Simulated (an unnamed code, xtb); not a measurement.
**Ligand exchange: BH(CH3)Cl + Si(CH3)(SiH3)Cl2 → BH(CH3)(SiH3) + Si(CH3)Cl3**

Gas-phase species: BH(CH3)Cl, singlet; Si(CH3)(SiH3)Cl2, singlet; BH(CH3)(SiH3), singlet; Si(CH3)Cl3 (methyltrichlorosilane), singlet. The partners trade Cl for SiH3: B–Cl and Si–SiH3 bonds give way to B–SiH3 and Si–Cl.

Shapes, held fixed at every level: PBE0-D4/def2-TZVP. Programs: unnamed code, xtb 6.7.1. The zero-point and thermal change to 298 K, harmonic and unscaled (PBE0-D4/def2-TZVP), is -2.1 kJ/mol.

Estimate ΔH(298 K) of this reaction.

The highest level, CCSD(T)/CBS estimate, gives ΔH(298 K) = +21.1 kJ/mol; the levels span +17.2 to +83.5. GFN0-xTB strays far from the other rows. The column of differences is taken from that level and isn't an error. No measured value is set beside it here. The CBS estimate extrapolates MP2 from def2-TZVPP and def2-QZVPP and adds CCSD(T) − MP2 in the triple-zeta set, cores frozen.

```csv
level,kind,ΔH(298 K) (kJ/mol),less CCSD(T)/CBS estimate
GFN0-xTB,semi-empirical,+83.5,+62.4
HF/def2-TZVPP,Hartree–Fock,+17.2,-3.9
r2SCAN-D4/def2-TZVPP,meta-GGA,+22.5,+1.4
PBE0-D4/def2-TZVPP,global hybrid,+25.6,+4.5
wB97M-V/def2-TZVPP,range-separated hybrid,+18.5,-2.6
wB97X-V/def2-TZVPP,range-separated hybrid,+20.9,-0.2
MP2/def2-TZVPP,perturbation theory,+22.1,+1.0
CCSD/def2-TZVPP,coupled cluster or CI,+21.5,+0.4
CCSD(T)/CBS estimate,coupled cluster or CI,+21.1,0.0
```

Time and hardware: wall time, on various Intel Xeon processors (where recorded). PBE0-D4/def2-TZVP vibrational analysis in the unnamed code (4 runs, 7 to 11 atoms), 52 s to 3.2 min each on 2 to 4 threads. Each time covers all that its run computed. Some hosts were shared with other jobs. The unnamed code was a development build.
